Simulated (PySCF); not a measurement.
NICS in rings of unrelated molecules.

Definitions: NICS(0) = −σiso at the ring centroid; NICS(1) = −σiso and NICS(1)zz = −σzz at ±1 Å along the ring normal z. Level: GIAO PBE0/pcSseg-1 (PySCF, non-relativistic, gas phase) on the GFN2-xTB geometries, one conformer each. Atom numbers follow the mapped SMILES.

Question: Order these rings by mean NICS(1)zz, lowest (most negative) first (ppm).
A. ring C3–N4–C5–C6–N7–N8 in `[CH3:1][O:2][c:3]1[n:4][cH:5][cH:6][n:7][n:8]1`
B. ring P4–C5–C6 in `[CH2:1]=[C:2]([CH3:3])[P@@H+:4]1[CH2:5][C@@H:6]1[CH3:7]` (charge +1)
C. ring C5–C6–C7–N8–C9–C10 in `[CH3:1][P@:2](=[O:3])([OH:4])[c:5]1[cH:6][cH:7][n:8][cH:9][cH:10]1`
D. ring P4–C6–C7–C8–C10 in `[CH:1]#[C:2][CH2:3][P@@:4]1(=[O:5])[CH2:6][CH:7]=[C:8]([CH3:9])[CH2:10]1`
E. ring C3–C4–C5–C8–Si9 in `[CH2:1]=[CH:2][C@@H:3]1[CH2:4][C@H:5]([CH:6]=[O:7])[CH2:8][SiH2:9]1`
F. ring C3–C4–Si8–Si9 in `[O:1]=[CH:2][C:3]1=[C:4]([CH2:5][CH2:6][OH:7])[SiH2:8][SiH2:9]1`
G. ring C3–C4–C5–O6–C7–C8–C9 in `[SiH3:1][CH2:2][C@H:3]1[CH:4]=[CH:5][O:6][CH:7]=[CH:8][CH2:9]1`

Answer: C (-28.8), A (-24.0), B (-17.3), E (-4.2), D (-3.0), G (1.2), F (4.8).

```
                       SMILES                                                        ring  NICS(0)  NICS(1)  NICS(1)zz  HOMA  rms pucker (Å)  ring atoms with four or more neighbours
         C[P@](=O)(O)c1ccncc1           6-membered ring with N; formal bonds all aromatic     -7.7    -11.6      -28.8  0.99            0.00                                        0
                   COc1nccnn1         6-membered ring with 3 N; formal bonds all aromatic     -3.7    -10.0      -24.0  0.98            0.00                                        0
      C=C(C)[P@@H+]1C[C@@H]1C             3-membered ring with P; formal bonds all single    -31.8     -7.7      -17.3     –            0.00                                        3
C=C[C@@H]1C[C@H](C=O)C[SiH2]1            5-membered ring with Si; formal bonds all single     -5.4     -4.1       -4.2     –            0.19                                        5
      C#CC[P@@]1(=O)CC=C(C)C1     5-membered ring with P; formal bonds 1 double, 4 single     -2.5     -3.0       -3.0     –            0.03                                        3
       [SiH3]C[C@H]1C=COC=CC1     7-membered ring with O; formal bonds 2 double, 5 single      0.4     -0.9        1.2     –            0.23                                        2
    O=CC1=C(CCO)[SiH2][SiH2]1  4-membered ring with 2 Si; formal bonds 1 double, 3 single      0.7     -2.8        4.8     –            0.01                                        2
```

NICS(0) gives another order. The isotropic NICS(1) gives another order. HOMA uses Krygowski's 1993 parameters; it is left out where a ring has a four-coordinate atom, a triple bond, no multiple bond or a kind of bond without parameters. NICS(1) and NICS(1)zz are means over the two faces.

Run times: 7 timed runs behind this (PBE0/pcSseg-1 NMR shielding; inputs of 13 to 21 atoms) took 17 s to 2.3 min of wall time each (median 88 s), on one thread of various Arm Neoverse processors (where recorded). Some hosts were shared with other jobs, which can slow a run.
